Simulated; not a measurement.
Computed with an electronic-structure code on PBE0-D4/def2-TZVP structures; ΔE is electronic, products minus reactants. CCSD(T)/CBS is the MP2 limit (def2-TZVPP, def2-QZVPP) plus CCSD(T) − MP2 in def2-TZVPP, frozen cores. This one scheme is used for every species. Functionals use def2-TZVPP. B3LYP here is the variant with VWN-RPA as its local correlation; programs differ in this. One conformer a species, not always the lowest.

Reaction (formal exchange of groups at the Si–Cl bond): `F[SiH2]N[SiH2]Cl` + CH₄ → `C[SiH2]N[SiH2]F` + HCl

```csv
level,ΔE (kcal/mol),difference from CCSD(T)/CBS
r2SCAN-D4,26.8,0.7
B3LYP-D4,26.6,0.5
ωB97X-V,26.1,0.0
ωB97M-V,26.2,0.1
B2PLYP,26.8,0.7
PBE,25.7,-0.4
r2SCAN,26.9,0.8
PBE0,26.0,-0.1
B3LYP,26.8,0.7
HF/def2-TZVPP,28.3,2.2
MP2/def2-TZVPP,26.6,0.5
CCSD/def2-TZVPP,25.4,-0.7
SCS-MP2/def2-QZVPP,26.9,0.8
HF/CBS(def2),28.3,2.2
MP2/CBS(def2),27.3,1.2
CCSD/CBS(def2),26.1,0.0
CCSD(T)/CBS,26.1,0
```

Largest T1 diagnostic among the species: 0.011.

In def2-TZVPP, CCSD(T) changes the Hartree–Fock value by −3.0 kcal/mol (the triples alone add −0.1 kcal/mol) and MP2 changes it by −1.7 kcal/mol.

CCSD(T)/CBS has its own doubt, a few kJ/mol and more with outer-core shells, so smaller differences from it don't rank the levels.

Wall times of runs on species here (2 to 13 atoms): B97M-V/def2-TZVPP single point (3 runs), 0.7 to 7.5 s each; CCSD(T)/def2-TZVPP single point (4 runs), 0.25 s to 4.8 min each. They ran on 2 to 4 threads of Arm Neoverse V1 (where recorded). Some hosts were shared, and the program was a development build.
